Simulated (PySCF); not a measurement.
A species of formula C7H7N has this rotational fingerprint, computed with PySCF, PBE0-D3(BJ)/def2-SVP geometry optimisation, gas phase:

- Rotational constants: A = 5460, B = 1545, C = 1204 MHz
- Dipole components: |μa| = 2.42 D, |μb| = 0.34 D, |μc| = 0.00 D
- Inertial defect: 0.00 u·Å²
- κ: -0.84

Question: Which candidate fits, each taken in the one conformer that was computed?
A. `[H]/[N:1]=[CH:2]\[c:3]1[cH:4][cH:5][cH:6][cH:7][cH:8]1` with N1–C2–C3–C4 0° (phenylmethanimine)
B. `[CH2:1]=[CH:2][c:3]1[cH:4][cH:5][cH:6][cH:7][n:8]1` with C1–C2–C3–C4 180° (2-vinylpyridine)
C. `[CH2:1]=[CH:2][c:3]1[cH:4][cH:5][n:6][cH:7][cH:8]1` with C1–C2–C3–C4 0° (4-vinylpyridine)
D. `N#C[C@@]12CC=C[C@@H]1C2`

Answer: C. It is C=Cc1ccncc1, an asymmetric top, point group Cs. The candidates at the same level (rigid rotor, commonest isotopes):

| SMILES | A (MHz) | B (MHz) | C (MHz) | μa (D) | μb (D) | μc (D) | Δ (u·Å²) | point group | rotor |
| --- | --- | --- | --- | --- | --- | --- | --- | --- | --- |
| C=Cc1ccccn1 | 5327 | 1631 | 1248 | 1.19 | 1.33 | 0.00 | 0.00 | Cs | asymmetric top |
| N#C[C@@]12CC=C[C@@H]1C2 | 4444 | 1750 | 1498 | 4.01 | 0.56 | 0.91 | -65.13 | C1 | asymmetric top |
| [H]/N=C\c1ccccc1 | 5213 | 1552 | 1196 | 2.85 | 0.26 | 0.00 | 0.00 | Cs | asymmetric top |
| C=Cc1ccncc1 | 5460 | 1545 | 1204 | 2.42 | 0.34 | 0.00 | 0.00 | Cs | asymmetric top |

`C=Cc1ccccn1` has B 6 % too high; `[H]/N=C\c1ccccc1` has A 5 % too low; `N#C[C@@]12CC=C[C@@H]1C2` has C 24 % too high. In the right answer the mirror of this Cs structure is the ab plane, so μc vanishes by symmetry. No structure here is proved a minimum.

Timing: 4 timed runs behind this (PBE0-D3(BJ)/def2-SVP geometry optimisation; inputs of 15 atoms) took 28 to 80 s of wall time each, on one thread of Arm Neoverse V1 (where recorded). Some hosts were shared, so the times are rough.
